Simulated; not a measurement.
Kinetic energies: the exact non-interacting value of the Kohn-Sham orbitals and orbital-free approximations, in hartree. Species: Tb32+ [Ar] 3d10 4s2 4p3; Li [He] 2s1; Br2+ [Ar] 3d10 4s2 4p3; Og [Rn] 5f14 6d10 7s2 7p6; Be2+ [He]. Method: non-relativistic Kohn-Sham, r2SCAN, spin-polarised, spherical densities, point nucleus; meta-GGA in the generalised Kohn-Sham scheme; computed with a radial shooting solver on a logarithmic mesh with Libxc functionals. Every spin shell is full or empty, so the densities are truly spherical. Functionals are evaluated on that one density, not self-consistently.

\begin{tabular}{lrrrrr}
functional & Tb32+ & Li & Br2+ & Og & Be2+ \\ \hline
exact & 10674.0 & 7.43996 & 2571.49 & 46323.2 & 13.6193 \\
Thomas-Fermi & 10127 & 6.6897 & 2419.0 & 44436 & 12.352 \\
von Weizsacker & 4323.5 & 7.2453 & 1205.4 & 14391 & 13.619 \\
TF + vW & 14450 & 13.935 & 3624.3 & 58826 & 25.971 \\
TF + vW/9 & 10607 & 7.4947 & 2552.9 & 46035 & 13.865 \\
TF + vW/5 & 10992 & 8.1388 & 2660.0 & 47314 & 15.076 \\
LC94 & 10685 & 7.4770 & 2572.4 & 46339 & 13.807 \\
APBEK & 10690 & 7.4729 & 2574.4 & 46343 & 13.790 \\
revAPBEK & 10708 & 7.5372 & 2580.1 & 46395 & 13.911 \\
Perdew 92 & 10608 & 7.4963 & 2553.1 & 46038 & 13.868 \\
Thakkar & 10613 & 7.4963 & 2559.4 & 45913 & 13.840 \\
Pearson & 10580 & 7.1481 & 2543.6 & 45982 & 13.191 \\
LKT & 12673 & 11.751 & 3139.5 & 52698 & 21.968 \\
DePristo-Kress & 10666 & 7.4353 & 2569.6 & 46226 & 13.871 \\
Ernzerhof & 10638 & 7.7073 & 2561.9 & 46114 & 14.365 \\
\end{tabular}

Time and hardware: 5 timed runs behind this took 0.05 to 0.24 s of wall time each (median 0.11 s), on one thread (processor not recorded).
